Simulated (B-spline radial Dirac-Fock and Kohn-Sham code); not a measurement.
Compton profile of Md³⁺

System: Md³⁺ in the configuration [Rn] 5f10 7s2 (an excited configuration).

Input file task.json (cfg lists n, l and occupation; rrms is the nuclear radius in fm):

```json
{"items": [{
  "Z": 101,
  "q": 3,
  "cfg": [[1, 0, 2], [2, 0, 2], [2, 1, 6], [3, 0, 2], [3, 1, 6], [3, 2, 10], [4, 0, 2], [4, 1, 6], [4, 2, 10], [4, 3, 14], [5, 0, 2], [5, 1, 6], [5, 2, 10], [5, 3, 10], [6, 0, 2], [6, 1, 6], [7, 0, 2]],
  "A": 258,
  "rrms": 5.8921,
  "do": ["scatter"],
  "s": [0.0, 0.05, 0.06, 0.08, 0.1, 0.12, 0.16, 0.2, 0.25, 0.31, 0.39, 0.49, 0.62, 0.78, 0.99, 1.25, 1.57, 1.98, 2.5, 3.15, 3.97, 5.0, 6.3],
  "pz": [0, 0.1, 0.14, 0.2, 0.28, 0.39, 0.55, 0.78, 1.1, 1.5, 2.2, 3.0, 4.3, 6.0, 8.5, 12.0, 17.0, 24.0, 33.0, 47.0, 66.0],
  "hv_scatter": [1000, 2000, 5000, 10000, 20000, 50000, 200000, 1000000]
}]}
```

Launch: `python xray_run.py task.json out`

Calculated with a B-spline atomic structure program, using the impulse approximation on configuration-average Dirac-Fock orbitals. pz is in atomic units of momentum; subshell profiles are per electron, for a selection of subshells; open shells are spread over both j values by their weights.

| pz | J total | J 3d5/2 | J 5p3/2 | J 6p3/2 | J 7s1/2 |
| --- | --- | --- | --- | --- | --- |
| 0 | 11.01 | 0.0225 | 0.144 | 0.352 | 1.05 |
| 0.1 | 10.89 | 0.0225 | 0.144 | 0.352 | 0.998 |
| 0.14 | 10.78 | 0.0225 | 0.144 | 0.352 | 0.949 |
| 0.2 | 10.57 | 0.0225 | 0.144 | 0.352 | 0.852 |
| 0.28 | 10.21 | 0.0225 | 0.144 | 0.351 | 0.697 |
| 0.39 | 9.690 | 0.0225 | 0.144 | 0.347 | 0.476 |
| 0.55 | 9.015 | 0.0225 | 0.143 | 0.334 | 0.232 |
| 0.78 | 8.342 | 0.0225 | 0.143 | 0.294 | 0.0957 |
| 1.1 | 7.594 | 0.0225 | 0.140 | 0.209 | 0.0823 |
| 1.5 | 6.648 | 0.0225 | 0.132 | 0.104 | 0.0497 |
| 2.2 | 5.512 | 0.0225 | 0.105 | 0.0252 | 0.00898 |
| 3 | 4.569 | 0.0225 | 0.0658 | 0.0188 | 0.00701 |
| 4.3 | 3.142 | 0.0225 | 0.0221 | 0.00979 | 0.00224 |
| 6 | 2.150 | 0.0224 | 0.0117 | 0.00225 | 0.000831 |
| 8.5 | 1.515 | 0.0220 | 0.00841 | 0.00171 | 0.000426 |
| 12 | 0.9219 | 0.0202 | 0.00183 | 0.000375 | 0.000106 |
| 17 | 0.4961 | 0.0153 | 0.00123 | 0.000214 | 6.37e-05 |
| 24 | 0.2466 | 0.00793 | 0.000379 | 6.90e-05 | 1.11e-05 |
| 33 | 0.1185 | 0.00270 | 9.34e-05 | 1.60e-05 | 8.82e-06 |
| 47 | 0.04773 | 0.000461 | 7.53e-05 | 1.29e-05 | 2.06e-06 |
| 66 | 0.01890 | 5.18e-05 | 2.70e-05 | 4.66e-06 | < 1e-6 |

J(0) = 11.01. The 7s1/2 subshell gives the largest part, 19 %.

Mean momentum ⟨p⟩ by subshell (a.u.): 1s1/2 135, 2s1/2 47.9, 2p1/2 61.5, 2p3/2 46.2, 3s1/2 23.2, 3p1/2 27.6, 3p3/2 23.0, 3d3/2 27.6, 3d5/2 26.4, 4s1/2 12.5, 4p1/2 14.1, 4p3/2 12.2, 4d3/2 13.8, 4d5/2 13.3, 4f5/2 14.8, 4f7/2 14.5, 5s1/2 6.50, 5p1/2 7.02, 5p3/2 6.13, 5d3/2 6.33, 5d5/2 6.08, 5f5/2 5.33, 5f7/2 5.20, 6s1/2 2.89, 6p1/2 2.96, 6p3/2 2.44, 7s1/2 1.11.
